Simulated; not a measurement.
Pulling on the Ge1–H4 bond in FGeH3O (SMILES [OH][GeH2][F]) (multiplicity 1 held, fragments rigid). Energies count from the point at 1.527 Å.
Geometry at that point (charge 0, multiplicity 1):
```
atom    x (Å)    y (Å)    z (Å)
----  -------  -------  -------
Ge    -0.2275  -0.2509   0.0266
O      1.4557  -0.4002  -0.5045
F     -0.5458   1.4465   0.3099
H     -1.0848  -0.6963  -1.1554
H     -0.4698  -0.9323   1.3808
H      2.0998  -0.1604   0.1698
```

R- and RO- levels are restricted; in cc, def2 and unpolarised 6-31G sets they are followed outwards from rest. Unrestricted levels (U-) break spin symmetry where that is lower. Active spaces are followed from a long bond inwards. Levels need not reach the same state.

Frozen-core correlation. Filled d and f shells under p-block atoms count as core.

Run with an electronic-structure code. Each number belongs to the level named beside it.

```json
[
 {"level": "U-B3LYP/cc-pVTZ", "energy at R = 4.885 Å (kcal/mol)": "89.31"},
 {"level": "R-wB97X-V/cc-pVTZ", "energy at R = 4.885 Å (kcal/mol)": "160.18"},
 {"level": "U-wB97X-V/cc-pVTZ", "energy at R = 4.885 Å (kcal/mol)": "92.14"},
 {"level": "R-MP2/cc-pVTZ", "energy at R = 4.885 Å (kcal/mol)": "119.14"},
 {"level": "U-SCS-MP2/cc-pVTZ", "energy at R = 4.885 Å (kcal/mol)": "91.48"},
 {"level": "R-CCSD/cc-pVTZ", "energy at R = 4.885 Å (kcal/mol)": "102.74"},
 {"level": "U-CCSD/cc-pVTZ", "energy at R = 4.885 Å (kcal/mol)": "91.29"},
 {"level": "SC-NEVPT2 on CASSCF(2,2)/cc-pVTZ", "energy at R = 4.885 Å (kcal/mol)": "[?]"},
 {"level": "FIC-MRCISD+Q on CASSCF(2,2)/cc-pVTZ", "energy at R = 4.885 Å (kcal/mol)": "91.61"}
]
```

At this stretch R-CCSD ends too high (102.74 kcal/mol, against 91.29 from U-CCSD), which is a failure of coupled cluster on a closed-shell reference and not the bond's true energy; R-MP2 and R-wB97X-V, also restricted, lie higher still.

Question: Some entries are withheld; supply them.

Answer: 
- SC-NEVPT2 on CASSCF(2,2)/cc-pVTZ, energy at R = 4.885 Å (kcal/mol): 87.19

Doubts at one or more of the structures used: a spin-contaminated determinant (U-B3LYP/cc-pVTZ, U-wB97X-V/cc-pVTZ, U-SCS-MP2/cc-pVTZ, U-CCSD/cc-pVTZ); a restricted determinant that unrestricted orbitals would lower (R-wB97X-V/cc-pVTZ, R-MP2/cc-pVTZ, R-CCSD/cc-pVTZ); other coupled-cluster roots lie near (R-CCSD/cc-pVTZ); T1 above 0.05 (R-CCSD/cc-pVTZ).
